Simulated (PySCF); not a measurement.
Electronic absorption of C5H6NPS

C5H6NPS.
SMILES: `c1(ncpcc1)SC`

Method: TDDFT PBE0/def2-SVPD, vertical, gas phase, core orbitals frozen in the response in PySCF 2.14.0, density-fitted response routines. One conformer (not necessarily the lowest) at the GFN2-xTB geometry, without solvent, vibrations or thermal averaging. Torsions of this conformer, `[CH3:1][S:2][c:3]1[cH:4][cH:5][p:6][cH:7][n:8]1`: C1–S2–C3–C4 180°.

What does the calculation give for the low-lying excited states?

```csv
state,E (eV),λ (nm),ν̃ (cm⁻¹),f,symmetry,"main configurations (H = HOMO, L = LUMO)"
S1,4.05,306.0,32680,0.0043,A″,H-1→L (97%)
S2,4.08,304.1,32880,0.035,A′,H→L+1 (91%)
S3,4.26,291.3,34330,0.344,A′,H→L (91%)
S4,4.26,291.1,34350,0.0006,–,H-1→L+1 (98%)
S5,5.44,228.0,43860,0.0001,–,H→L+2 (92%)
S6,5.52,224.5,44550,0.0074,A″,H-3→L (95%)
S7,5.64,219.8,45500,0.0024,A″,H-3→L+1 (98%)
S8,5.71,217.0,46090,0.014,A′,"H-2→L+1 (60%), H-4→L (33%)"
```

Triplets (Tamm–Dancoff): T1 2.80 eV, H→L (90%); T2 3.35 eV, H→L+1 (91%); T3 3.68 eV, H-1→L (94%).

The lowest singlet comes at 306 nm (391 kJ/mol) in the ultraviolet; it is very weak; its leading configuration is HOMO-1→LUMO (97%). The strongest level in the table is S3 at 4.26 eV (291 nm, f = 0.344). S3/S4 lie within about 0.01 eV of each other. Löwdin shares by element: HOMO sulfur 41%, phosphorus 18%, carbon 16% or more (atoms not listed hold the other 25%); LUMO carbon 45% or more, phosphorus 32% (atoms not listed hold the other 23%). Weighted by f, the mean energy of these states is 4.32 eV. The listed states span 1.66 eV, and the widest gap between neighbours is 1.18 eV (S4 to S5). Orbital energies (eV): HOMO-3 -8.55, HOMO-2 -8.34, HOMO-1 -7.25, HOMO -6.40, LUMO -1.71, LUMO+1 -1.37, LUMO+2 0.36. Symmetry labels in Cs follow from the direction of the transition dipole and are given only for states with f of 0.002 or more. Singlets were solved by full linear response, triplets in the Tamm–Dancoff approximation.

Cost: the TDDFT PBE0/def2-SVPD run behind this (14 atoms in its input) took 92 s on one thread (processor not recorded).
